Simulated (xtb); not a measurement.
C$_{2}$H$_{2}$Cl (SMILES C=[C]Cl), doublet, geometry from GFN2-xTB; GFN2-xTB with ALPB(water) run with xtb 6.7.1.

This input is right and runs as meant.

Input for xtb:
```
$ xtb mol.xyz --gfn 2 --chrg 0 --uhf 1 --alpb water --json

# file mol.xyz
5

C      0.10210539     0.67520826     0.00485216
C      1.34731481     1.04507097     0.01187153
Cl    -0.73486159    -0.75123729    -0.00767688
H      2.19266263     0.35806744     0.01041576
H      1.60346329     2.09129104     0.01974902
```

It converges to -9.72791 Eh.

Edit:
```diff
-$ xtb mol.xyz --gfn 2 --chrg 0 --uhf 1 --alpb water --json
+$ xtb mol.xyz --gfn 3 --chrg 0 --uhf 1 --alpb water --json
```

Q: What happens when this is run?

A: --gfn 3 names no method. The program accepts it and gives the same energy as the correct input, -9.72791 Eh, so here the slip does no harm.

Edit:
```diff
 5
-
```

Q: What does the program do after this edit?

A: The XYZ file lacks its comment line. The program stops before any SCF cycle: `-1- Error: Atom number missmatch in xyz file`.

Edit:
```diff
 # file mol.xyz
-5
+4
-H      1.60346329     2.09129104     0.01974902
```

Q: What does the program do after this edit?

A: The line of atom 5 (H) was lost. The run ends without an error, but with the wrong result: -9.17849 Eh against -9.72791 Eh for the correct input (344.8 kcal/mol). Signs: gap 1.94 eV in place of 3.39 eV; gradient norm 0.166 Eh/bohr in place of 0.008 Eh/bohr.

Edit:
```diff
-$ xtb mol.xyz --gfn 2 --chrg 0 --uhf 1 --alpb water --json
+$ xtb mol.xyz --gfn 2 --chrg 1 --uhf 1 --alpb water --json
```

Q: What happens when this is run?

A: The charge was typed as 1. The run ends without an error, but with the wrong result: -9.35832 Eh against -9.72791 Eh for the correct input (231.9 kcal/mol). Signs: gap 1.93 eV in place of 3.39 eV; gradient norm 0.121 Eh/bohr in place of 0.008 Eh/bohr.
